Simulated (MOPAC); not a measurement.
Job for MOPAC: PM3 on AlH6N (SMILES N.[AlH3]), a point of a bond scan (R = 2.794 Å).

```
PM3 1SCF PRECISE CHARGE=0 THREADS=1
AlH6N

Al    -0.64629367 1    -0.10850671 1     0.47668646 1
H      0.60210843 1    -1.34550851 1     2.64870857 1
H     -1.09282390 1     1.41419768 1     0.65274904 1
H     -1.52516027 1    -1.02710612 1    -0.48912127 1
N      1.00801484 1     0.16923634 1    -0.74348094 1
H      0.74688664 1     0.62277528 1    -1.61427258 1
H      1.44479821 1    -0.71874870 1    -0.97340799 1
H      1.70493426 1     0.75017962 1    -0.28634659 1
```

The log:

```
*******************************************************************************
 **                                                                           **
 **                              MOPAC v23.2.5                                **
 **                                                                           **
 *******************************************************************************
 ** MOPAC's Digital Object Identifier: https://doi.org/10.5281/zenodo.6511958 **
 **                                                                           **
 ** Please cite the open-source release paper for use of this MOPAC version:  **
 ** J. E. Moussa and J. J. P. Stewart (2026)                                  **
 ** MOPAC: An open-source semiempirical molecular orbital program             **
 ** J. Open Source Softw., 11(119), 8025, https://doi.org/10.21105/joss.08025 **
 *******************************************************************************

                              PM3 CALCULATION RESULTS

 *******************************************************************************
 *  PM3        - The PM3 Hamiltonian to be used
 *
 *
 *
 *                 CHARGE ON SYSTEM = 0
 *
 *
 *
 *  PRECISE    - TIGHTER CRITERIA TO BE USED
 *  1SCF       - DO 1 SCF AND THEN STOP
 *  THREADS=1  - MULTI-THREADING NOT USED
 *  T=         - A TIME OF 172800.0 SECONDS REQUESTED
 *  DUMP=N     - RESTART FILE WRITTEN EVERY 7200.0 SECONDS REQUESTED
 *******************************************************************************
PM3 1SCF PRECISE CHARGE=0 THREADS=1
 AlH6N

   ATOM   CHEMICAL          X               Y               Z
  NUMBER   SYMBOL      (ANGSTROMS)     (ANGSTROMS)     (ANGSTROMS)

     1      Al         -0.64629367  *  -0.10850671  *   0.47668646  *
     2       H          0.60210843  *  -1.34550851  *   2.64870857  *
     3       H         -1.09282390  *   1.41419768  *   0.65274904  *
     4       H         -1.52516027  *  -1.02710612  *  -0.48912127  *
     5       N          1.00801484  *   0.16923634  *  -0.74348094  *
     6       H          0.74688664  *   0.62277528  *  -1.61427258  *
     7       H          1.44479821  *  -0.71874870  *  -0.97340799  *
     8       H          1.70493426  *   0.75017962  *  -0.28634659  *



          CARTESIAN COORDINATES

    NO.       ATOM           X           Y           Z

     1        Al         -0.6463     -0.1085      0.4767
     2         H          0.6021     -1.3455      2.6487
     3         H         -1.0928      1.4142      0.6527
     4         H         -1.5252     -1.0271     -0.4891
     5         N          1.0080      0.1692     -0.7435
     6         H          0.7469      0.6228     -1.6143
     7         H          1.4448     -0.7187     -0.9734
     8         H          1.7049      0.7502     -0.2863

  H: (PM3): J. J. P. STEWART, J. COMP. CHEM. 10, 209 (1989).
  N: (PM3): J. J. P. STEWART, J. COMP. CHEM. 10, 209 (1989).
 Al: (PM3): J. J. P. STEWART, J. COMP. CHEM. 10, 209 (1989).

           Empirical Formula: H6 N Al  =     8 atoms



      MOLECULAR POINT GROUP   :   Cs


      RHF CALCULATION, NO. OF DOUBLY OCCUPIED LEVELS = 7


 -------------------------------------------------------------------------------
 PM3 1SCF PRECISE CHARGE=0 THREADS=1
 AlH6N



     1SCF WAS SPECIFIED, SO BFGS WAS NOT USED
     SCF FIELD WAS ACHIEVED


                              PM3 CALCULATION
                                                       MOPAC v23.2.5 Linux




          FINAL HEAT OF FORMATION =         99.86997 KCAL/MOL =     417.85596 KJ/MOL


          COSMO AREA              =        103.52 SQUARE ANGSTROMS
          COSMO VOLUME            =         86.24 CUBIC ANGSTROMS

          IONIZATION POTENTIAL    =          8.403911 EV
          HOMO LUMO ENERGIES (EV) =         -8.404 -1.467
          NO. OF FILLED LEVELS    =          7
          MOLECULAR WEIGHT        =         47.0356         POINT GROUP:  Cs

          MOLECULAR DIMENSIONS (Angstroms)

            Atom       Atom       Distance
            H     6    H     2     4.69767
            H     8    H     4     3.63284
            H     3    H     7     3.49190


          SCF CALCULATIONS        =          1





   ATOM   CHEMICAL          X               Y               Z
  NUMBER   SYMBOL      (ANGSTROMS)     (ANGSTROMS)     (ANGSTROMS)

     1      Al         -0.64629367  *  -0.10850671  *   0.47668646  *
     2       H          0.60210843  *  -1.34550851  *   2.64870857  *
     3       H         -1.09282390  *   1.41419768  *   0.65274904  *
     4       H         -1.52516027  *  -1.02710612  *  -0.48912127  *
     5       N          1.00801484  *   0.16923634  *  -0.74348094  *
     6       H          0.74688664  *   0.62277528  *  -1.61427258  *
     7       H          1.44479821  *  -0.71874870  *  -0.97340799  *
     8       H          1.70493426  *   0.75017962  *  -0.28634659  *

                             CARTESIAN COORDINATES

   1   Al       -0.646293670    -0.108506710     0.476686460
   2    H        0.602108430    -1.345508510     2.648708570
   3    H       -1.092823900     1.414197680     0.652749040
   4    H       -1.525160270    -1.027106120    -0.489121270
   5    N        1.008014840     0.169236340    -0.743480940
   6    H        0.746886640     0.622775280    -1.614272580
   7    H        1.444798210    -0.718748700    -0.973407990
   8    H        1.704934260     0.750179620    -0.286346590


           Empirical Formula: H6 N Al  =     8 atoms



      MOLECULAR POINT GROUP   :   Cs


                  EIGENVALUES
 -31.57043 -17.91870 -17.87316 -13.95197 -10.96597 -10.95990  -8.40391  -1.46720
  -0.93941   0.87779   1.01380   2.55174   2.55396   5.17106


              NET ATOMIC CHARGES AND DIPOLE CONTRIBUTIONS

  ATOM NO.   TYPE          CHARGE      No. of ELECS.   s-Pop       p-Pop
    1         Al           0.049086        2.9509     0.33144     2.61947
    2          H          -0.114774        1.1148     1.11477
    3          H          -0.193101        1.1931     1.19310
    4          H          -0.193101        1.1931     1.19310
    5          N           0.426158        4.5738     1.24545     3.32839
    6          H           0.014709        0.9853     0.98529
    7          H           0.005511        0.9945     0.99449
    8          H           0.005511        0.9945     0.99449
 DIPOLE           X         Y         Z       TOTAL
 POINT-CHG.     4.143     0.748    -3.169     5.270
 HYBRID         0.901     0.129    -0.616     1.099
 SUM            5.044     0.877    -3.785     6.367


          ATOMIC ORBITAL ELECTRON POPULATIONS

     Atom    s        px        py        pz
    1 Al   0.33144   0.69527   1.03728   0.88693
    2  H   1.11477
    3  H   1.19310
    4  H   1.19310
    5  N   1.24545   1.21231   0.99772   1.11835
    6  H   0.98529
    7  H   0.99449
    8  H   0.99449

 **********************
 *                    *
 * JOB ENDED NORMALLY *
 *                    *
 **********************




 == MOPAC DONE ==
```

The run finished.

Cost: roughly 0.03 core-seconds.
